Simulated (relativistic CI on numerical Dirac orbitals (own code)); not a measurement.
**Calculated levels, Th VI**

Computed by Dirac-Coulomb-Breit CI, separate exchange-only KLI orbitals for each configuration, model QED (radiative potential, 1s self-energy scaled to tabulated hydrogen-like ionisation energies), valence Slater integrals scaled by 0.85, P86 correlation energy added to each configuration (own radial code, finite nucleus).

CI space (outside the closed core [Xe] 4f14 5d10): 6s²6p⁵, 6s²6p⁴6d, 6s6p⁶, 6s²6p⁴5f, 6s²6p⁴6f, 6s²6p⁴7s, 6s6p⁵6d, 6s²6p³5f6d, 6s²6p⁴7p, 6s6p⁵6f, 6s6p⁵5f, 6s²6p⁴7d, 6s²6p⁴8s, 6s6p⁴5f², 6s²6p⁴8p, 6s²6p³5f7s, 6s²6p⁴5g, 6s²6p³5f5g, 6s²6p⁴7f, 6s²6p⁴8d, 6p⁶5f, 6s²6p⁴9s, 6p⁶7s, 6s²6p³6d6f, 6s6p⁵7s, 6s²6p⁴9p, 6s6p⁴6d7s, 6s²6p³6d², 6s²6p²6d³, 6s²6p²5f6d², 6s²6p²6d²6f, 6s²6p²6d²7s, 6s6p³6d³, 6p⁵5f², 6p⁴5f²6d, 6p⁴5f³, 6p⁴5f²6f, 6p⁴5f²7s. Double excitations out of closed p, d and f shells are left out; levels of such configurations are missing from the list, as are those of other unlisted configurations, and high levels can miss mixing partners. These lack a partner that the ground configuration has and come out too high: 6s²6p⁴7p, 6s6p⁵6f, 6s6p⁵5f, 6s²6p⁴7d, 6s²6p⁴8s.

The lowest level is 6s²6p⁵ ²P°3/2, with 98 % of that term; Hund's rules for 6s²6p⁵ give ²P° with J = 3/2, in agreement.

| No. | Configuration | Term | J | E (cm⁻¹) | % | Lifetime (s) | jj configuration (%) |
| --- | --- | --- | --- | --- | --- | --- | --- |
| 1 | 6s²6p⁵ | ²P° | 3/2 | 0.0 | 98 |  | 6p3/2^3 (98) |
| 2 | 6s²6p⁵ | ²P° | 1/2 | 69447.6 | 96 | 1.61e-04 | 6p1/2 6p3/2^4 (96) |
| 3 | 6s²6p⁴5f | ⁴F° | 5/2 | 133927.4 | 49 | 4.51e-01 | 6p3/2^2 5f5/2 (98) |
| 4 | 6s²6p⁴5f | ⁴F° | 7/2 | 135508.3 | 59 | 9.23e-03 | 6p3/2^2 5f5/2 (70) |
| 5 | 6s²6p⁴5f | ²D° | 3/2 | 137019.6 | 40 | 6.63e-03 | 6p3/2^2 5f5/2 (91) |
| 6 | 6s²6p⁴5f | ⁴F° | 9/2 | 138865.9 | 49 | 1.40e+00 | 6p3/2^2 5f7/2 (63) |
| 7 | 6s²6p⁴5f | ⁴D° | 1/2 | 142465.0 | 68 | 1.16e-04 | 6p3/2^2 5f5/2 (98) |
| 8 | 6s²6p⁴5f | ²G° | 9/2 | 142538.1 | 56 | 5.17e+00 | 6p3/2^2 5f5/2 (66) |
| 9 | 6s²6p⁴5f | ⁴G° | 11/2 | 143206.9 | 70 | 1.47e+00 | 6p3/2^2 5f7/2 (99) |
| 10 | 6s²6p⁴5f | ²F° | 5/2 | 148868.1 | 45 | 1.94e-04 | 6p3/2^2 5f7/2 (55) |
| 11 | 6s²6p⁴5f | ²D° | 3/2 | 149046.1 | 34 | 7.14e-05 | 6p3/2^2 5f7/2 (91) |
| 12 | 6s²6p⁴5f | ²F° | 7/2 | 153625.5 | 52 | 4.16e-05 | 6p3/2^2 5f7/2 (71) |
| 13 | 6s²6p⁴5f | ²F° | 5/2 | 159426.9 | 41 | 5.36e-05 | 6p3/2^2 5f5/2 (54) |
| 14 | 6s²6p⁴5f | ²F° | 7/2 | 159934.8 | 51 | 6.54e-04 | 6p3/2^2 5f7/2 (95) |
| 15 | 6s²6p⁴6d | ⁴D | 3/2 | 176735.2 | 40 |  | 6p3/2^2 6d3/2 (96) |
| 16 | 6s²6p⁴6d | ⁴D | 5/2 | 177734.0 | 52 |  | 6p3/2^2 6d3/2 (82) |
| 17 | 6s²6p⁴6d | ⁴P | 1/2 | 178675.7 | 38 | 1.52e-09 | 6p3/2^2 6d3/2 (88) |
| 18 | 6s²6p⁴6d | ⁴D | 7/2 | 181012.9 | 40 |  | 6p3/2^2 6d3/2 (56) |
| 19 | 6s²6p⁴6d | ⁴F | 9/2 | 186024.1 | 70 |  | 6p3/2^2 6d5/2 (97) |
| 20 | 6s²6p⁴6d | ²P | 1/2 | 186134.9 | 40 | 4.84e-10 | 6p3/2^2 6d5/2 (79) |
| 21 | 6s²6p⁴6d | ²F | 7/2 | 186414.3 | 56 | 1.21e-08 | 6p3/2^2 6d5/2 (57) |
| 22 | 6s²6p⁴6d | ²D | 3/2 | 193720.6 | 53 | 1.41e-09 | 6p3/2^2 6d3/2 (70) |
| 23 | 6s²6p⁴5f | ⁴F° | 3/2 | 197528.4 | 66 | 2.91e-05 | 6p1/2 6p3/2^3 5f5/2 (96) |
| 24 | 6s²6p⁴6d | ²D | 5/2 | 204251.5 | 42 | 1.52e-09 | 6p3/2^2 6d5/2 (92) |
| 25 | 6s²6p⁴5f | ⁴F° | 5/2 | 204688.7 | 33 | 1.40e-05 | 6p1/2 6p3/2^3 5f5/2 (70) |
| 26 | 6s²6p⁴5f | ⁴G° | 9/2 | 205791.0 | 44 | 1.32e-05 | 6p1/2 6p3/2^3 5f7/2 (97) |
| 27 | 6s²6p⁴6d | ²D | 3/2 | 207116.9 | 35 | 8.78e-11 | 6p3/2^2 6d5/2 (62) |
| 28 | 6s²6p⁴5f | ⁴G° | 7/2 | 209159.5 | 52 | 2.13e-05 | 6p1/2 6p3/2^3 5f5/2 (96) |
| 29 | 6s²6p⁴5f | ²H° | 9/2 | 210651.1 | 63 | 6.31e-05 | 6p1/2 6p3/2^3 5f5/2 (98) |
| 30 | 6s²6p⁴6d | ²D | 5/2 | 211926.1 | 39 | 4.45e-11 | 6p3/2^2 6d5/2 (74) |

Energies count from the lowest computed level; ° marks odd parity; lifetimes are radiative, by E1, M1, E2 decay to levels of this space only; some are left blank where a channel outside the calculation adds to the decay or the decay crosses a small, uncertain gap. Filled j subshells are mostly left out of the jj labels.

The mean weight of the leading LS term, summed over parents, in these 30 levels is 52 %, and that of the leading jj configuration (from the same eigenvectors) 82 %, so jj coupling describes them better and the LS labels are nominal.

At this charge configurations can still be misplaced by up to about 7 % of their energy. Levels and lines within the n = 5 or 6 shells can be off by up to 10 % or somewhat more, and those that change n by about 2 %, since core polarisation is missing. Levels that differ in their count of f electrons can be misplaced by several ten thousand cm⁻¹, since the correlation energy of f electrons is missing or only estimated; rates across such gaps can be off by orders of magnitude.

LS names give the leading component of a level, which can be under half, so a name can repeat, a term be missing and a line seem to break the LS rules.

The calculation behind this took 11 s of wall time on one thread of Intel Xeon 6975P-C (Granite Rapids). The host was shared with other jobs.
